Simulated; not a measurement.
Program: an electronic-structure code.

input.yaml

```yaml
crystal:
  periodic: [false, false, false]
  atoms:
    - { symbol: B, position_ang: [-0.033986, -0.204623, -0.183064] }
    - { symbol: H, position_ang: [0.021457, -0.383702, 1.011995] }
    - { symbol: Cl, position_ang: [1.48635, -0.080787, -1.083441] }
    - { symbol: "N", position_ang: [-1.260511, -0.152907, -0.821802] }
    - { symbol: H, position_ang: [-2.138378, -0.206169, -0.31906] }
    - { symbol: H, position_ang: [-1.357035, -0.006645, -1.8207] }
    - { symbol: F, position_ang: [-0.046708, 2.174202, 1.440022] }
    - { symbol: H, position_ang: [0.10831, 1.262831, 1.541449] }
basis:
  gaussian: { orbitals: def2-SVP }
hamiltonian:
  xc: b3lyp
  dispersion: d4
neb:
  order_check: false
  images: 5
  f_tol: 0.03
  max_iterations: 8
  final_atoms:
    - { symbol: B, position_ang: [-0.04484799, 0.51160173, -0.76541706] }
    - { symbol: H, position_ang: [0.07213224, 0.21588056, 3.05297309] }
    - { symbol: Cl, position_ang: [1.43586479, -0.17105067, -1.47254617] }
    - { symbol: "N", position_ang: [-1.30283852, 0.02453897, -1.1080393] }
    - { symbol: H, position_ang: [-1.4402467, -0.73211852, -1.76500863] }
    - { symbol: H, position_ang: [-2.1516525, 0.40664507, -0.7073822] }
    - { symbol: F, position_ang: [0.07837143, 1.51180484, 0.11050416] }
    - { symbol: H, position_ang: [0.13271624, 0.63489803, 2.4203151] }
  initial_path: idpp
  optimiser: cg
```

Command:

```bash
$ dft run input.yaml --threads 1 --pin off --max-ram 2048MiB --backend cpu --events-out ev --progress --plain --runs-dir out
```

Problem. What does the program answer?

Solution. The input was rejected before any iteration.

```
Error: YAML parse error: error: line 32 column 14: unknown variant `cg`, expected one of quadratic_models, fire, lbfgs
  --> <input>:32:14
   |
30 |     - { symbol: H, position_ang: [0.13271624, 0.63489803, 2.4203151] }
31 |   initial_path: idpp
32 |   optimiser: cg
   |              ^ unknown variant `cg`, expected one of quadratic_models, fire, lbfgs
```

The B3LYP-D4/def2-SVP path search behind this (8 atoms in its input) lasted 0.04 s of wall time on one thread of AMD EPYC 7R43 (Zen 3). The host was shared, and the program was a development build.
